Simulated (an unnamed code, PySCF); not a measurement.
Isomers of CH6B2O. All species are isolated molecules in the gas phase. One relaxed conformer stands for each flexible species; it need not be the lowest. Strings in code marks are SMILES. Quantity: electronic energy of isomers of CH6B2O relative to `BOBC` (H–B–O–B torsion 91°, B–O–B–C torsion -1°). Level 1: PBE-D3(BJ)/def2-TZVP // B3LYP-D3(BJ)/def2-TZVP (PySCF). Level 2: frozen-core CCSD(T)/cc-pVTZ // B3LYP-D3(BJ)/def2-TZVP (unnamed code).

| case | level 1 (kcal/mol) | level 2 (kcal/mol) |
|---|---|---|
| `BCBO` | 24.0 | 23.6 |
| `CBBO` (C–B–B–O torsion -95°, B–B–O–H torsion 0°) | 33.6 | 35.0 |
| `BB(C)O` (H–B–B–O torsion -93°, C–B–O–H torsion 1°) | 33.8 | 33.8 |
| `BCOB` | 50.7 | 50.7 |
| `BBOC` (H–B–B–O torsion 93°, B–B–O–C torsion 0°) | 56.3 | withheld |
| `BC(B)O` | 80.2 | 83.1 |
| `BBCO` | 85.8 | 89.7 |

Question: Fit level 2 = a + b·x to the 6 complete rows by least squares, with x = level 1 in kcal/mol. Give a, b and the rms residual, and predict the withheld value.

Answer: Means of the 6 rows: x̄ = 51.35, ȳ = 52.65 kcal/mol. Σ(x − x̄)² = 3390.6 and Σ(x − x̄)(y − ȳ) = 3594.7, so b = 1.060 and a = ȳ − b·x̄ = -1.78 kcal/mol. The rms residual is 0.74 kcal/mol. At x = 56.3 the line gives 57.9 kcal/mol. The run for `BBOC` (H–B–B–O torsion 93°, B–B–O–C torsion 0°) gave 57.2 kcal/mol, so the line is off by 0.7 kcal/mol, within twice the rms residual.

Codes: unnamed code, PySCF.
